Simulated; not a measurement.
The numbers below are computed, except where a source is named.
All-electron atom: Mc in [Rn] 5f14 6d10 7s2 7p3 (a chosen configuration; the ground configuration is not known).

Level of theory: scalar-relativistic Kohn-Sham, PW91, spin-polarised, spherical densities, point nucleus; open shells are filled with parallel spins first (spin-orbit coupling, left out, can overturn this in heavy ions) (a radial shooting solver on a logarithmic mesh with Libxc functionals).

Energy parts (hartree):
| part | energy |
|---|---|
| total | -50660.9205 |
| kinetic | 70744.6139 |
| electron-nucleus | -138449.4152 |
| Hartree | 17769.1167 |
| exchange-correlation | -725.2359 |

Orbitals (lengths in bohr, moments of r in powers of bohr; r(max) is where P^2 peaks; r(90%) holds 90 % of the orbital's charge):
| orbital | occ. | eigenvalue (hartree) | r(90%) | <r^2> | <r^4> | r(max) |
|---|---|---|---|---|---|---|
| 1s up | 1 | -7688.417 | 0.0177 | 0.0001246 | 5.027e-08 | 0.004770 |
| 1s down | 1 | -7688.416 | 0.0177 | 0.0001246 | 5.027e-08 | 0.004770 |
| 2s up | 1 | -1588.549 | 0.0615 | 0.001810 | 5.998e-06 | 0.03209 |
| 2s down | 1 | -1588.549 | 0.0615 | 0.001810 | 5.998e-06 | 0.03209 |
| 2p up | 3 | -1154.270 | 0.0662 | 0.001989 | 8.054e-06 | 0.03070 |
| 2p down | 3 | -1154.270 | 0.0662 | 0.001989 | 8.054e-06 | 0.03070 |
| 3s up | 1 | -428.3138 | 0.150 | 0.01192 | 0.0002169 | 0.09381 |
| 3s down | 1 | -428.3134 | 0.150 | 0.01192 | 0.0002169 | 0.09381 |
| 3p up | 3 | -313.2653 | 0.170 | 0.01491 | 0.0003487 | 0.1042 |
| 3p down | 3 | -313.2649 | 0.170 | 0.01491 | 0.0003487 | 0.1042 |
| 3d up | 5 | -250.2206 | 0.162 | 0.01282 | 0.0002847 | 0.08665 |
| 3d down | 5 | -250.2202 | 0.162 | 0.01282 | 0.0002847 | 0.08665 |
| 4s up | 1 | -124.1972 | 0.311 | 0.05328 | 0.004046 | 0.2086 |
| 4s down | 1 | -124.1966 | 0.311 | 0.05328 | 0.004046 | 0.2086 |
| 4p up | 3 | -87.16926 | 0.357 | 0.06978 | 0.007022 | 0.2377 |
| 4p down | 3 | -87.16866 | 0.357 | 0.06978 | 0.007022 | 0.2377 |
| 4d up | 5 | -63.21842 | 0.377 | 0.07542 | 0.008570 | 0.2408 |
| 4d down | 5 | -63.21781 | 0.377 | 0.07542 | 0.008570 | 0.2408 |
| 4f up | 7 | -41.49366 | 0.368 | 0.06768 | 0.007651 | 0.2023 |
| 4f down | 7 | -41.49308 | 0.368 | 0.06768 | 0.007651 | 0.2023 |
| 5s up | 1 | -33.28192 | 0.599 | 0.2035 | 0.05729 | 0.4145 |
| 5s down | 1 | -33.28082 | 0.599 | 0.2035 | 0.05729 | 0.4145 |
| 5p up | 3 | -20.91560 | 0.707 | 0.2810 | 0.1106 | 0.4819 |
| 5p down | 3 | -20.91460 | 0.707 | 0.2810 | 0.1106 | 0.4820 |
| 5d up | 5 | -12.09912 | 0.808 | 0.3578 | 0.1861 | 0.5291 |
| 5d down | 5 | -12.09784 | 0.808 | 0.3578 | 0.1860 | 0.5291 |
| 5f up | 7 | -4.09821 | 0.981 | 0.4977 | 0.4022 | 0.5770 |
| 5f down | 7 | -4.09642 | 0.981 | 0.4976 | 0.4020 | 0.5769 |
| 6s up | 1 | -6.58766 | 1.20 | 0.8146 | 0.9220 | 0.8115 |
| 6s down | 1 | -6.58475 | 1.20 | 0.8147 | 0.9221 | 0.8115 |
| 6p up | 3 | -3.14464 | 1.53 | 1.298 | 2.414 | 0.9942 |
| 6p down | 3 | -3.14204 | 1.53 | 1.296 | 2.399 | 0.9944 |
| 6d up | 5 | -0.79438 | 2.19 | 2.507 | 10.27 | 1.255 |
| 6d down | 5 | -0.78157 | 2.15 | 2.441 | 9.602 | 1.252 |
| 7s up | 1 | -0.70666 | 2.96 | 4.729 | 33.56 | 1.801 |
| 7s down | 1 | -0.66753 | 2.91 | 4.585 | 31.60 | 1.781 |
| 7p up | 3 | -0.17713 | 4.85 | 12.06 | 243.5 | 2.665 |
| 7p down | 0 | -0.11667 | 4.85 | 12.14 | 249.3 | 2.638 |

The highest occupied level is 7p up at -4.820 eV. The density falls to 0.001 e/bohr^3 at r = 4.88 bohr.

The calculation behind this took 0.45 s of wall time on one thread (processor not recorded).
